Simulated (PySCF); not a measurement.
Run record: geometry optimisation, TiMe2Cl2 (`[CH3][Ti]([CH3])([Cl])[Cl]`).

Method: PBE0-D3(BJ)/def2-SVP geometry optimisation, gas phase (PySCF 2.14.0). Start geometry: GFN2-xTB. A driver script takes a list of jobs; this job's settings line and coordinates (Å) are shown.

Command:
```bash
OMP_NUM_THREADS=1 python probes_run.py task.json out
```

Input:
```
{"job": {"xc": "PBE0", "basis": "def2-SVP", "d3": "d3bj", "grid": 1, "maxiter": 40, "shake": 0.03, "kind": "geom"}, "charge": 0, "multiplicity": 1}
Ti    -0.612650    -0.077890    -0.462970
C     -0.607930    -0.026900     1.570440
H     -1.678030     0.049940     1.945430
H      0.081490     0.843300     1.968080
H     -0.152590    -0.960350     1.935650
C      1.276640     0.028300    -1.091710
H      1.346690    -0.087280    -2.181550
H      1.912790    -0.804830    -0.675820
H      1.791480     0.968300    -0.757320
Cl    -1.628970     1.806390    -1.097560
Cl    -1.630860    -1.824490    -1.121780
```

Q: Give the output.

A: 
```
step   0  E = -1848.75575020  max force = 0.035423
step   1  E = -1848.76393593  max force = 0.009654
step   2  E = -1848.76474555  max force = 0.003546
step   3  E = -1848.76501401  max force = 0.002154
step   4  E = -1848.76506632  max force = 0.001610
step   5  E = -1848.76507408  max force = 0.000673
step   6  E = -1848.76507498  max force = 0.000391
optimisation converged
```

Energies in Eh; «max force» is the largest Cartesian gradient component in Eh/bohr.

Q: How much energy does the optimisation release, in eV?

A: E(step 0) − E(last step) = 0.009325 Eh, which is 0.254 eV.

Q: Give the first gradient maximum in eV/Å.

A: With 1 Eh/bohr = 51.422 eV/Å, 1.822 eV/Å.

Main results: final energy -1848.76507 Eh after 6 steps; dipole 1.94 D.

Time: 90 s; peak memory 0.51 GiB. Hardware: one thread, Arm Neoverse N1 (aarch64), no GPU, shared host with 64 logical CPUs at a one-minute load of 55.
Labels such as C1 count atoms from 1, the log's own numbers from 0.
